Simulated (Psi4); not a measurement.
Cl₂Cu, doublet, geometry from GFN2-xTB (such geometries of metal compounds can be far from the true shape); HF/cc-pVDZ (Psi4).

Starting point, a job that works:

Here is a job for Psi4.
```
memory 2 GB

molecule mol {
0 2
  Cu    0.000000    0.000000    0.000000
  Cl   -0.000000   -0.000000   -2.034859
  Cl    0.000000    0.000000    2.034859
}

set basis cc-pvdz
set reference uhf

energy('scf')
print_variables()
```

It converges to -2558.09298 Eh.

Edit:
```diff
+units bohr
 }
```

Q: What does the program do after this edit?

A: Units bohr was typed over coordinates in ångström. The run ends without an error, but with the wrong result: -2553.72555 Eh against -2558.09298 Eh for the correct input (4.37 Eh). Signs: nuclear repulsion 555.57 Eh in place of 293.99 Eh; <S^2> 0.77 in place of 0.75.

Edit:
```diff
 set reference uhf
+set e_conv df
```

Q: What does the program do after this edit?

A: An option was typed that Psi4 doesn't have. The program stops before any SCF cycle: `Fatal Error: E_CONV is not a valid option.`.

Edit:
```diff
 set reference uhf
+set scf_type rijcosx
```

Q: What does the program do after this edit?

A: scf_type has a value that isn't offered. The program stops before any SCF cycle: `Fatal Error: RIJCOSX is not a valid choice`.
